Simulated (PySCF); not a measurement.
(1S)-1-cyclopropylethanol (C5H10O), SMILES O[C@H](C1CC1)C.

Geometry optimised at PBE0-D3(BJ)/def2-SVP. One conformer was computed; it need not be the lowest.

Two levels are set side by side: TDA-PBE/def2-SVPD (PySCF) and TDA-LC-ωPBE/def2-SVPD (PySCF). Vertical, same geometry. The lowest singlet is HOMO→LUMO 99 % with PBE and HOMO→LUMO 51 %, HOMO→LUMO+1 15 %, HOMO→LUMO+3 11 %, HOMO→LUMO+4 9 % with the other functional; states are paired by order. Differences are taken from unrounded values.

| quantity | TDA-LC-ωPBE | TDA-PBE | TDA-PBE minus TDA-LC-ωPBE |
|---|---|---|---|
| lowest singlet excitation (eV) | 7.81 | 6.20 | -1.61 |
| lowest triplet excitation (TDA) (eV) | 7.42 | 6.05 | -1.37 |

A lower first singlet is the usual sign of a functional without exact exchange. Differences between two approximate levels are no errors against the true value.

Rough cost on one machine, each run with all the roots and properties that it gave: TDA-LC-ωPBE against TDA-PBE about 4 times.
